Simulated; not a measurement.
Values are calculated unless marked as measured or tabulated.
Al, 13 electrons, occupied as [Ne] 3s2 3p1. Code: a radial shooting solver on a logarithmic mesh with Libxc functionals. Model: scalar-relativistic Kohn-Sham, exchange-only r2SCAN, spin-polarised, spherical densities, finite nucleus; open shells are filled with parallel spins first; meta-GGA in the generalised Kohn-Sham scheme; Fermi nuclear charge, rms radius 3.061 fm.

Local quantities along the radius. ELF = 1/(1 + alpha^2) is the electron localisation function; alpha = (tau - tau_W)/tau_unif compares the Pauli kinetic energy density with that of the uniform gas (summed over spins); s = |grad rho|/(2 (3 pi^2)^(1/3) rho^(4/3)) is the reduced gradient; 4 pi r^2 rho is in e/bohr; r v_xc is r times the local exchange-correlation potential of spin up (hartree bohr, multiplicative part alone). tau is taken from the large components.

| r (bohr) | ELF | alpha | s | 4 pi r^2 rho | r v_xc |
|---|---|---|---|---|---|
| 0.009479 | 1.000 | 0.009432 | 0.4188 | 1.266 | -0.1472 |
| 0.01077 | 1.000 | 0.009855 | 0.4217 | 1.579 | -0.1614 |
| 0.01224 | 1.000 | 0.01037 | 0.4255 | 1.961 | -0.1771 |
| 0.01392 | 1.000 | 0.01098 | 0.4303 | 2.423 | -0.1945 |
| 0.01582 | 1.000 | 0.01174 | 0.4361 | 2.976 | -0.2136 |
| 0.01798 | 1.000 | 0.01267 | 0.4431 | 3.631 | -0.2345 |
| 0.02043 | 1.000 | 0.01381 | 0.4514 | 4.396 | -0.2573 |
| 0.02322 | 1.000 | 0.01525 | 0.4612 | 5.277 | -0.2820 |
| 0.02639 | 1.000 | 0.01708 | 0.4728 | 6.273 | -0.3085 |
| 0.02976 | 1.000 | 0.01927 | 0.4855 | 7.303 | -0.3350 |
| 0.03382 | 1.000 | 0.02230 | 0.5013 | 8.485 | -0.3648 |
| 0.03844 | 0.999 | 0.02633 | 0.5200 | 9.722 | -0.3960 |
| 0.04369 | 0.999 | 0.03182 | 0.5420 | 10.96 | -0.4282 |
| 0.04965 | 0.998 | 0.03946 | 0.5679 | 12.14 | -0.4611 |
| 0.05643 | 0.997 | 0.05040 | 0.5984 | 13.18 | -0.4942 |
| 0.06414 | 0.996 | 0.06650 | 0.6342 | 13.99 | -0.5273 |
| 0.0729 | 0.992 | 0.09094 | 0.6760 | 14.49 | -0.5605 |
| 0.08285 | 0.984 | 0.1292 | 0.7244 | 14.60 | -0.5946 |
| 0.09417 | 0.965 | 0.1911 | 0.7788 | 14.28 | -0.6312 |
| 0.107 | 0.921 | 0.2933 | 0.8369 | 13.56 | -0.6676 |
| 0.1216 | 0.823 | 0.4637 | 0.8922 | 12.51 | -0.6772 |
| 0.1383 | 0.645 | 0.7417 | 0.9306 | 11.28 | -0.5868 |
| 0.1571 | 0.427 | 1.159 | 0.9273 | 10.07 | -0.4348 |
| 0.1786 | 0.266 | 1.661 | 0.8523 | 9.097 | -0.4864 |
| 0.203 | 0.198 | 2.011 | 0.6984 | 8.570 | -0.5466 |
| 0.2307 | 0.207 | 1.960 | 0.5115 | 8.601 | -0.6231 |
| 0.2622 | 0.290 | 1.565 | 0.3656 | 9.180 | -0.6272 |
| 0.298 | 0.448 | 1.111 | 0.2966 | 10.17 | -0.7641 |
| 0.3387 | 0.621 | 0.7805 | 0.2977 | 11.31 | -0.8718 |
| 0.3849 | 0.748 | 0.5808 | 0.3407 | 12.26 | -0.9211 |
| 0.4375 | 0.820 | 0.4688 | 0.4059 | 12.72 | -0.9465 |
| 0.4972 | 0.855 | 0.4112 | 0.4861 | 12.49 | -0.9766 |
| 0.5651 | 0.868 | 0.3906 | 0.5820 | 11.52 | -1.000 |
| 0.6423 | 0.861 | 0.4021 | 0.6983 | 9.925 | -0.9993 |
| 0.73 | 0.829 | 0.4535 | 0.8424 | 7.948 | -0.9778 |
| 0.8297 | 0.752 | 0.5747 | 1.022 | 5.903 | -0.9170 |
| 0.943 | 0.580 | 0.8518 | 1.233 | 4.078 | -0.6717 |
| 1.072 | 0.300 | 1.529 | 1.430 | 2.670 | -0.4022 |
| 1.218 | 0.108 | 2.869 | 1.460 | 1.755 | -0.4476 |
| 1.384 | 0.060 | 3.970 | 1.156 | 1.287 | -0.5337 |
| 1.574 | 0.096 | 3.065 | 0.7177 | 1.134 | -0.6227 |
| 1.774 | 0.299 | 1.531 | 0.5101 | 1.141 | -0.7625 |
| 2.016 | 0.697 | 0.6587 | 0.5104 | 1.183 | -0.7774 |
| 2.292 | 0.860 | 0.4027 | 0.6216 | 1.177 | -0.8166 |
| 2.605 | 0.898 | 0.3377 | 0.7809 | 1.088 | -0.8568 |
| 2.96 | 0.886 | 0.3586 | 0.9754 | 0.9233 | -0.8628 |
| 3.365 | 0.841 | 0.4345 | 1.214 | 0.7166 | -0.8391 |
| 3.824 | 0.756 | 0.5683 | 1.517 | 0.5082 | -0.7668 |
| 4.346 | 0.617 | 0.7879 | 1.917 | 0.3291 | -0.5968 |
| 4.94 | 0.427 | 1.159 | 2.458 | 0.1946 | -0.3147 |
| 5.614 | 0.240 | 1.780 | 3.196 | 0.1053 | -0.3461 |
| 6.381 | 0.115 | 2.780 | 4.239 | 0.05223 | -0.1558 |
| 7.252 | 0.048 | 4.432 | 5.766 | 0.02370 | -0.1880 |
| 8.243 | 0.019 | 7.236 | 8.117 | 0.009773 | -0.1673 |
| 9.368 | 0.006 | 12.48 | 11.92 | 0.003609 | -0.1315 |
| 10.65 | 0.002 | 23.43 | 18.39 | 0.001171 | -0.09408 |
| 12.1 | 0.000 | 48.98 | 29.96 | 0.0003271 | -0.06085 |

On this mesh the ELF has minima near r = 0.20, 1.4 bohr, which separate the shells, and maxima near 0.57 (0.87), 2.6 (0.90).

Self-consistent cycle (total energy in hartree, residual of the potential): 1: -242.153254, 1e+00; 2: -242.268782, 9e-01; 3: -242.337679, 2e-01; 4: -242.338610, 1e-02; 5: -242.338650, 4e-03; 6: -242.338659, 6e-04; 7: -242.338659, 1e-04; 8: -242.338659, 2e-04; 9: -242.338659, 1e-04; 10: -242.338659, 2e-05; 11: -242.338659, 1e-05; 12: -242.338659, 5e-05; 13: -242.338659, 6e-06; 14: -242.338659, 6e-06; 15: -242.338659, 2e-06; 16: -242.338659, 1e-06; 17: -242.338659, 3e-06; 18: -242.338659, 4e-07.

The calculation behind this needed 0.15 s of wall time on one thread (processor not recorded).
